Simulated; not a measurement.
A basis-limit estimate, worked out

An elementary step of CH$_{8}$AlNO, closed shell (CH₅AlO ([CH3][AlH][OH]) + NH₃ → CH₆AlNO ([CH3][Al]([NH2])[OH]) + H₂; Al–H, H–N broken or loosened, Al–N, H–H formed or tightened). “Start” and “end” are the PBE0-D4/def2-TZVP structures reached by relaxing down either side of its saddle point, with the molecules still in contact.

Basis: def2-TZVPP and def2-QZVPP; cores frozen in the correlated methods.

Energies in eV:

| quantity | end | start |
| --- | --- | --- |
| Hartree–Fock, triple zeta (X = 3) | -11263.31607 | -11263.75614 |
| Hartree–Fock, quadruple zeta (X = 4) | -11263.77518 | -11264.19407 |
| MP2 correlation, X = 3 | -20.45697 | -20.34425 |
| MP2 correlation, X = 4 | -21.94642 | -21.82624 |
| CCSD(T) correlation, X = 3 | -22.16241 | -22.10960 |

Problem. Work out the step energy at the basis limit: extrapolate Hartree–Fock as E(X) = E∞ + A exp(−7.88 √X) and the MP2 correlation as E(X) = E∞ + B X^−2.97 (the exponents that Neese and Valeev fitted for def2-TZVPP and QZVPP), then add CCSD(T) − MP2 in triple zeta.

Solution. Each step is linear, so take the differences first (end − start): Hartree–Fock 0.44007 (X = 3) and 0.41889 (X = 4); MP2 correlation -0.11272 and -0.12018; CCSD(T) correlation -0.05281.
Two points give E∞ = E(4) + w [E(4) − E(3)], with w = 1/(exp(7.88 (2 − √3)) − 1) = 0.1377 for Hartree–Fock and w = 1/((4/3)^2.97 − 1) = 0.7407 for the correlation.
Hartree–Fock: 0.41889 + 0.1377 × (-0.02118) = 0.4160 eV.
MP2 correlation: -0.12018 + 0.7407 × (-0.00746) = -0.1257 eV.
CCSD(T) − MP2: -0.05281 − (-0.11272) = 0.0599 eV.
Sum: 0.4160 + (-0.1257) + 0.0599 = 0.3502 eV, or 8.08 kcal/mol. Plain CCSD(T) in triple zeta gives 0.3873 eV, so the larger basis shifts the result by -0.0371 eV.

The T1 diagnostic stays at or below 0.012.

The step is the kind of exchange with an N–H group that builds nitride films in atomic layer and chemical vapour deposition.

Labels in which every atom is bracketed show which atoms are joined, not bond orders.

For scale, one of the runs: CCSD(T)/def2-TZVPP, 247 basis functions, launched by `dft run in.yaml --threads 4 --pin off --events-out ev --progress --plain --max-ram 9574MiB`. Hardware: 4 CPU threads of an AMD EPYC 9R45, shared host. Wall time 34 s; peak host memory 5.1 GiB.
